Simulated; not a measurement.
Values are calculated unless marked as measured or tabulated.
Fm2+, 98 electrons, occupied as [Rn] 5f12. Level of theory: scalar-relativistic Kohn-Sham, r2SCAN, spin-polarised, spherical densities, finite nucleus; open shells are filled with parallel spins first (spin-orbit coupling, left out, can overturn this in heavy ions); meta-GGA in the generalised Kohn-Sham scheme; Fermi nuclear charge, rms radius 5.89 fm (estimated from 0.836 A^(1/3) + 0.57 fm) (a radial shooting solver on a logarithmic mesh with Libxc functionals). Some entries of the table are withheld. Estimate them.

orbital,occ.,eigenvalue (hartree),<1/r> (bohr^-1),<r> (bohr)
1s down,1,-5245.065,143.7,0.01200
1s up,1,-5245.065,143.7,0.01200
2s up,1,-1015.401,33.97,0.05031
2s down,1,-1015.401,33.97,0.05031
2p up,3,-816.1985,26.92,0.04811
2p down,3,-816.1983,26.92,0.04811
3s up,1,-264.0079,12.41,0.1301
3s down,1,-263.9927,12.42,0.1300
3p up,3,-209.5991,10.46,0.1363
3p down,3,-209.5828,10.46,0.1363
3d up,5,-168.2216,9.591,0.1247
3d down,5,-168.2091,9.591,0.1247
4s up,1,-71.08957,5.436,0.2793
4s down,1,-71.08278,5.435,0.2793
4p up,3,-53.33157,4.674,0.3043
4p down,3,-53.32765,4.673,0.3043
4d up,5,-37.48522,4.212,0.3147
4d down,5,-37.48001,4.211,0.3147
4f up,7,-21.48744,3.868,0.3047
4f down,7,-21.47526,3.868,0.3047
5s up,1,-16.76068,2.499,0.5691
5s down,1,-16.72103,2.503,0.5685
5p up,3,-11.11115,2.126,0.6448
5p down,3,-11.05644,2.130,0.6440
5d up,5,-5.68234,(1),(2)
5d down,5,-5.61819,(3),(4)
6s up,1,-2.81004,1.059,1.255
6s down,1,-2.76276,1.053,1.261
6p up,3,-1.49826,0.8136,1.585
6p down,3,-1.46931,0.8063,1.597
5f up,7,(5),1.223,1.097
5f down,5,(6),1.211,1.113

Answer. 
(1) 5d up <1/r> (bohr^-1): 1.789
(2) 5d up <r> (bohr): 0.7443
(3) 5d down <1/r> (bohr^-1): 1.791
(4) 5d down <r> (bohr): 0.7438
(5) 5f up eigenvalue (hartree): -0.74795
(6) 5f down eigenvalue (hartree): -0.69035

Cost: the run behind this took 0.3 s (wall time) on one thread (processor not recorded).
